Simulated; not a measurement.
Minus the highest occupied eigenvalue as an estimate of the ionisation energy, Br20+ to Br34+. The LB94 potential has the -1/r tail that LDA and GGA lack but no energy functional. All-electron calculation, scalar-relativistic Kohn-Sham, LB94 model potential, spin-polarised, spherical densities, finite nucleus; open shells are filled with parallel spins first; Fermi nuclear charge, rms radius 4.1629 fm. Program: a radial shooting solver on a logarithmic mesh with Libxc functionals.

species  configuration     HOMO  -e(HOMO) (eV)  <r> (bohr)  IE, NIST (eV)       kind
Br20+     [Ne] 3s2 3p3    3p up         864.44       0.467            870  semi-emp.
Br21+     [Ne] 3s2 3p2    3p up         913.42       0.460            921  semi-emp.
Br22+     [Ne] 3s2 3p1    3p up         963.10       0.454            963  semi-emp.
Br23+         [Ne] 3s2       3s         1073.3       0.461           1071  semi-emp.
Br24+         [Ne] 3s1    3s up         1125.5       0.457         1119.2  semi-emp.
Br25+             [Ne]       2p         2724.5       0.162           2731  semi-emp.
Br26+     [He] 2s2 2p5  2p down         2862.4       0.160           2869  semi-emp.
Br27+     [He] 2s2 2p4  2p down         3000.8       0.157           3021  semi-emp.
Br28+     [He] 2s2 2p3    2p up         3176.7       0.155           3169  semi-emp.
Br29+     [He] 2s2 2p2    2p up         3323.5       0.153           3361  semi-emp.
Br30+     [He] 2s2 2p1    2p up         3470.6       0.151           3523  semi-emp.
Br31+         [He] 2s2       2s         3726.4       0.175           3735  semi-emp.
Br32+         [He] 2s1    2s up         3865.5       0.174         3869.0     theory
Br33+             [He]       1s        16263.9      0.0424        16317.0     theory
Br34+              1s1    1s up        16865.7      0.0420        16937.1     theory

Reference values: NIST Atomic Spectra Database (exp. = measured, semi-emp. = semi-empirical, theory = theoretical value adopted there). Open shells are spherical and high-spin; term and fine-structure splittings are not resolved.

Time and hardware: 15 timed runs behind this took 0.01 to 0.07 s of wall time each (median 0.05 s), on one thread (processor not recorded).
